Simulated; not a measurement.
Two structures of C₂H₉ClSi, singlet, reached by relaxing down either side of one saddle point (PBE0-D4/def2-TZVP). Energies are electronic, without zero-point energy. Program: an electronic-structure code. Basis: def2-TZVPP and def2-QZVPP. Cores are frozen in the correlated methods. Extrapolation: Hartree–Fock as exp(−7.88 √X), correlation as X^−2.97. First:

```
13
angstrom
Si -1.0602 1.0513 0.0233
C 0.1012 -0.3914 -0.1828
C 0.2553 -0.8041 -1.6453
H -2.4207 0.7213 -0.4707
H -0.5585 2.2524 -0.6905
Cl -1.2339 1.5469 2.0191
H 1.9284 -0.3406 3.2551
H 1.3061 0.0451 3.1080
H -0.2773 -1.2238 0.4191
H 1.0690 -0.1168 0.2485
H -0.7013 -1.1025 -2.0822
H 0.6530 0.0123 -2.2539
H 0.9388 -1.6501 -1.7479
```

Second:

| atom | x (Å) | y (Å) | z (Å) |
| --- | --- | --- | --- |
| Si1 | -1.1060 | 1.3913 | 1.4347 |
| C2 | 1.0178 | -1.0427 | -0.2335 |
| C3 | 0.4624 | -0.8067 | -1.6269 |
| H4 | -1.9431 | 0.3323 | 0.8262 |
| H5 | -0.2840 | 2.0603 | 0.4007 |
| Cl6 | -2.3496 | 2.7933 | 2.2784 |
| H7 | 1.4631 | -0.1334 | 0.1798 |
| H8 | -0.2466 | 0.8284 | 2.5006 |
| H9 | 0.2392 | -1.3790 | 0.4567 |
| H10 | 1.7966 | -1.8089 | -0.2379 |
| H11 | -0.3164 | -0.0402 | -1.6240 |
| H12 | 1.2436 | -0.4767 | -2.3156 |
| H13 | 0.0231 | -1.7181 | -2.0393 |

Which bonds change from the first to the second?

C₂H₇ClSi (CC[SiH2]Cl) + H₂ → SiH₃Cl ([SiH3][Cl]) + C₂H₆ (CC); bonds formed: Si1–H8, C2–H7; bonds broken: Si1–C2, H7–H8.

Give the saddle point's structure and its height above each. (To be estimated.)

By the calculation: 290.0 kJ/mol above the first and 313.6 kJ/mol above the second (CCSD(T) at an estimated basis limit (MP2 extrapolated from triple and quadruple zeta, plus CCSD(T) − MP2 in triple zeta)).
| atom | x (Å) | y (Å) | z (Å) |
| --- | --- | --- | --- |
| Si1 | -0.6107 | 0.8899 | 0.7628 |
| C2 | 0.5213 | -0.7431 | -0.0002 |
| C3 | 0.2481 | -0.6320 | -1.4943 |
| H4 | -1.8223 | 0.1098 | 0.4364 |
| H5 | 0.0919 | 1.8233 | -0.1359 |
| Cl6 | -1.5536 | 2.3022 | 2.0508 |
| H7 | 0.5500 | -0.0299 | 1.3537 |
| H8 | 0.3340 | 0.5448 | 2.1259 |
| H9 | 0.1110 | -1.6800 | 0.3937 |
| H10 | 1.6098 | -0.7751 | 0.1619 |
| H11 | -0.8257 | -0.5652 | -1.6964 |
| H12 | 0.7195 | 0.2572 | -1.9199 |
| H13 | 0.6268 | -1.5018 | -2.0386 |

The T1 diagnostic stays at or below 0.010.

Labels in which every atom is bracketed show which atoms are joined, not bond orders.

For scale, one of the runs: CCSD(T)/def2-TZVPP, 272 basis functions, launched by `dft run in.yaml --threads 8 --pin off --events-out ev --progress --plain --max-ram 19148MiB`. Hardware: 8 CPU threads of an Intel Xeon 6975P-C, shared host. Wall time 28 s; peak host memory 7.5 GiB.
